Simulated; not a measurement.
C₃H₃F₃O₂ (`COC(=O)C(F)(F)F`). The species carries charge 0 and has multiplicity 1.

Cartesian coordinates in Å:
```
C 1.227 -1.407 0.241
O 0.646 -0.222 -0.309
C -0.490 0.159 0.245
O -1.068 -0.375 1.141
C -0.999 1.443 -0.447
F -1.210 1.220 -1.745
F -2.132 1.843 0.101
F -0.102 2.423 -0.333
H 2.143 -1.572 -0.319
H 0.544 -2.249 0.123
H 1.441 -1.263 1.300
```

Problem. What are the harmonic wavenumbers in cm⁻¹ at PBE0-D4/def2-TZVP (finite differences of forces, unscaled)? (An estimate is asked.)

Solution. The program gave: 29, 123, 137, 184, 285, 320, 374, 422, 529, 588, 745, 800, 860, 1025, 1177, 1179, 1206, 1231, 1267, 1390, 1478, 1481, 1489, 1877, 3075, 3157, 3195.

Problem. Is this a minimum?

Solution. Yes, all 27 modes are real.

Problem. Give the ideal-gas thermochemistry at 298.15 K and 1 bar (rigid rotor, harmonic oscillator; point group Cs, symmetry number 1).

Solution. Zero-point energy 177.2 kJ/mol; H(298) − E = 200.3 kJ/mol; entropy 374.5 J/(mol·K), of which translation 169.4, rotation 117.8, vibration 87.3; G(298) − E = 88.7 kJ/mol. Modes under 100 cm⁻¹ are hindered rotations or soft bends, so the harmonic entropy is rough.

Problem. And at 400, 500, 600, 800 and 1000 K?

Solution. 
| T (K) | H − E (kJ/mol) | S (J/mol/K) | G − E (kJ/mol) |
| --- | --- | --- | --- |
| 400 | 213.3 | 411.9 | 48.6 |
| 500 | 228.2 | 444.9 | 5.7 |
| 600 | 244.7 | 475.0 | -40.3 |
| 800 | 281.7 | 528.0 | -140.8 |
| 1000 | 322.3 | 573.3 | -251.0 |

Problem. Rotational constants (cm⁻¹)?

Solution. 0.1212, 0.05102, 0.04464.

Wall-clock times of runs on this molecule (11 atoms): PBE0-D4/def2-TZVP relaxation, 14 s; PBE0-D4/def2-TZVP vibrational analysis, 95 s. They ran on one NVIDIA H100 GPU, with 2 threads of AMD EPYC 7R13. The hosts and some GPUs were shared with other jobs. The program was a development build.
